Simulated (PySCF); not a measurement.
Isomers of C7H11OP.

All values: PBE0/pcSseg-1 (PySCF) at GFN2-xTB geometries, gas phase, one conformer each.

(1) Rank by dipole moment, lowest first.
A. `[CH2:1]=[CH:2][P:3]1[CH2:4][CH:5]=[C:6]([O:7][CH3:8])[CH2:9]1` with C1–C2–P3–C4 -132°, C5–C6–O7–C8 1°, C2–P3–C4–C5 -78°, P3–C4–C5–C6 -14°, C5–C6–C9–P3 15°, C2–P3–C9–C6 78°
B. `[CH3:1][CH:2]1[CH:3]=[CH:4][P:5]([CH2:6][OH:7])[CH:8]=[CH:9]1` with C4–P5–C6–O7 42°, P5–C6–O7–H 52°, C1–C2–C3–C4 -83°, C3–C4–P5–C6 -131°, C4–P5–C8–C9 33°, C1–C2–C9–C8 83°
C. `[CH3:1][CH:2]([CH3:3])[PH:4][c:5]1[cH:6][cH:7][o:8][cH:9]1` with C1–C2–P4–C5 -174°, C2–P4–C5–C6 -78°
D. `[CH:1]#[C:2][P:3]1(=[CH2:4])[CH2:5][CH2:6][O:7][CH2:8][CH2:9]1` with C2–P3–C5–C6 62°, P3–C5–C6–O7 58°, C5–C6–O7–C8 -68°, C6–O7–C8–C9 70°
E. `CC1=CC(C)=C(C)[P@H]1=O`
F. `[CH:1]#[C:2][CH2:3][P:4]1[CH2:5][CH2:6][O:7][CH2:8][CH2:9]1` with C2–C3–P4–C5 -74°, C3–P4–C5–C6 -156°, P4–C5–C6–O7 65°, C5–C6–O7–C8 -66°, C6–O7–C8–C9 66°

(2) Rank by LUMO energy, lowest first.
A. `[CH2:1]=[CH:2][CH2:3][P@@:4]([CH3:5])(=[O:6])[C:7]#[C:8][CH3:9]` with C1–C2–C3–P4 116°, C2–C3–P4–C5 -68°
B. `[CH:1]#[C:2][P:3]1(=[CH2:4])[CH2:5][CH2:6][O:7][CH2:8][CH2:9]1` with C2–P3–C5–C6 62°, P3–C5–C6–O7 58°, C5–C6–O7–C8 -68°, C6–O7–C8–C9 70°
C. `[CH2:1]=[CH:2][P:3]1[CH2:4][CH2:5][C:6](=[O:7])[CH2:8][CH2:9]1` with C1–C2–P3–C4 -140°, C2–P3–C4–C5 73°, P3–C4–C5–C6 67°, C4–C5–C6–O7 145°, C5–C6–C8–C9 -35°
D. `[CH3:1][CH:2]([CH3:3])[PH:4][c:5]1[cH:6][cH:7][o:8][cH:9]1` with C1–C2–P4–C5 -174°, C2–P4–C5–C6 -78°
E. `C1(C)[P@@H](C(C)=C(C)C=1)=O`
F. `[CH3:1][c:2]1[p:3][cH:4][o:5][c:6]1[CH:7]([CH3:8])[CH3:9]` with O5–C6–C7–C8 61°

(3) Rank by the highest IAO charge on any atom, lowest value first.
A. `[CH3:1][CH:2]([CH3:3])[PH:4][c:5]1[cH:6][cH:7][o:8][cH:9]1` with C1–C2–P4–C5 -174°, C2–P4–C5–C6 -78°
B. `[CH3:1][c:2]1[p:3][cH:4][o:5][c:6]1[CH:7]([CH3:8])[CH3:9]` with O5–C6–C7–C8 61°
C. `[CH3:1][O:2][c:3]1[cH:4][c:5]([CH3:6])[pH:7][c:8]1[CH3:9]` with C1–O2–C3–C4 1°
D. `[CH3:1][CH2:2][P:3]([CH3:4])[c:5]1[cH:6][cH:7][o:8][cH:9]1` with C1–C2–P3–C4 -49°, C2–P3–C5–C6 60°
E. `CC1=CC(C)=C(C)[P@H]1=O`
F. `[CH2:1]=[CH:2][P:3]1[CH2:4][CH2:5][C:6](=[O:7])[CH2:8][CH2:9]1` with C1–C2–P3–C4 -140°, C2–P3–C4–C5 73°, P3–C4–C5–C6 67°, C4–C5–C6–O7 145°, C5–C6–C8–C9 -35°

Answers

(1) F (0.60 D), C (1.29 D), B (1.61 D), A (2.08 D), D (2.51 D), E (4.41 D).

(2) E (-1.66 eV), F (-0.64 eV), C (-0.49 eV), B (-0.35 eV), A (-0.20 eV), D (0.12 eV).

(3) B (+0.264 e), A (+0.354 e), C (+0.381 e), F (+0.499 e), D (+0.518 e), E (+1.397 e).

All values together:

```
                SMILES  μ (D)  HOMO (eV)  LUMO (eV)  lowest IAO charge (e)  highest IAO charge (e)  lowest Hirshfeld charge (e)  highest Hirshfeld charge (e)
         Cc1pcoc1C(C)C   1.89      -6.49      -0.64             -0.421 (C)              +0.264 (P)                   -0.121 (C)                    +0.067 (C)
CC1=CC(C)=C(C)[P@H]1=O   4.41      -6.56      -1.66             -0.902 (O)              +1.397 (P)                   -0.400 (O)                    +0.390 (P)
       C=CP1CC=C(OC)C1   2.08      -6.41      -0.12             -0.456 (C)              +0.488 (P)                   -0.124 (C)                    +0.149 (P)
       C=CP1CCC(=O)CC1   2.14      -6.67      -0.49             -0.443 (C)              +0.499 (P)                   -0.242 (O)                    +0.169 (C)
       Cc1cpc(C(C)C)o1   1.65      -6.23      -0.54             -0.437 (C)              +0.235 (P)                   -0.155 (C)                    +0.066 (C)
       C#CP1(=C)CCOCC1   2.51      -5.41      -0.35             -0.897 (C)              +1.195 (P)                   -0.323 (C)                    +0.374 (P)
         CC(C)Pc1ccoc1   1.29      -6.42       0.12             -0.418 (C)              +0.354 (P)                   -0.126 (C)                    +0.113 (P)
          C#CCP1CCOCC1   0.60      -6.91       0.61             -0.463 (C)              +0.495 (P)                   -0.148 (O)                    +0.156 (P)
         CCP(C)c1ccoc1   1.30      -6.19       0.19             -0.613 (C)              +0.518 (P)                   -0.166 (C)                    +0.147 (P)
       CC1C=CP(CO)C=C1   1.61      -6.34      -0.24             -0.533 (O)              +0.491 (P)                   -0.229 (O)                    +0.146 (H)
  C=CC[P@@](C)(=O)C#CC   4.51      -7.26      -0.20             -0.916 (O)              +1.561 (P)                   -0.401 (O)                    +0.442 (P)
      COc1cc(C)[pH]c1C   2.16      -5.66      -0.77             -0.423 (C)              +0.381 (P)                   -0.129 (C)                    +0.114 (P)
```

Conformers: `[CH3:1][c:2]1[p:3][cH:4][o:5][c:6]1[CH:7]([CH3:8])[CH3:9]` with O5–C6–C7–C8 61°; `[CH2:1]=[CH:2][P:3]1[CH2:4][CH:5]=[C:6]([O:7][CH3:8])[CH2:9]1` with C1–C2–P3–C4 -132°, C5–C6–O7–C8 1°, C2–P3–C4–C5 -78°, P3–C4–C5–C6 -14°, C5–C6–C9–P3 15°, C2–P3–C9–C6 78°; `[CH2:1]=[CH:2][P:3]1[CH2:4][CH2:5][C:6](=[O:7])[CH2:8][CH2:9]1` with C1–C2–P3–C4 -140°, C2–P3–C4–C5 73°, P3–C4–C5–C6 67°, C4–C5–C6–O7 145°, C5–C6–C8–C9 -35°; `[CH3:1][c:2]1[cH:3][p:4][c:5]([CH:6]([CH3:7])[CH3:8])[o:9]1` with P4–C5–C6–C7 -68°; `[CH:1]#[C:2][P:3]1(=[CH2:4])[CH2:5][CH2:6][O:7][CH2:8][CH2:9]1` with C2–P3–C5–C6 62°, P3–C5–C6–O7 58°, C5–C6–O7–C8 -68°, C6–O7–C8–C9 70°; `[CH3:1][CH:2]([CH3:3])[PH:4][c:5]1[cH:6][cH:7][o:8][cH:9]1` with C1–C2–P4–C5 -174°, C2–P4–C5–C6 -78°; `[CH:1]#[C:2][CH2:3][P:4]1[CH2:5][CH2:6][O:7][CH2:8][CH2:9]1` with C2–C3–P4–C5 -74°, C3–P4–C5–C6 -156°, P4–C5–C6–O7 65°, C5–C6–O7–C8 -66°, C6–O7–C8–C9 66°; `[CH3:1][CH2:2][P:3]([CH3:4])[c:5]1[cH:6][cH:7][o:8][cH:9]1` with C1–C2–P3–C4 -49°, C2–P3–C5–C6 60°; `[CH3:1][CH:2]1[CH:3]=[CH:4][P:5]([CH2:6][OH:7])[CH:8]=[CH:9]1` with C4–P5–C6–O7 42°, P5–C6–O7–H 52°, C1–C2–C3–C4 -83°, C3–C4–P5–C6 -131°, C4–P5–C8–C9 33°, C1–C2–C9–C8 83°; `[CH2:1]=[CH:2][CH2:3][P@@:4]([CH3:5])(=[O:6])[C:7]#[C:8][CH3:9]` with C1–C2–C3–P4 116°, C2–C3–P4–C5 -68°; `[CH3:1][O:2][c:3]1[cH:4][c:5]([CH3:6])[pH:7][c:8]1[CH3:9]` with C1–O2–C3–C4 1°.

Timing: 12 timed runs behind this (PBE0/pcSseg-1 NMR shielding; inputs of 20 atoms) took 26 s to 2 min of wall time each (median 60 s), on one thread of various AMD EPYC, Arm Neoverse and Intel Xeon processors (where recorded). Some hosts were shared with other jobs.
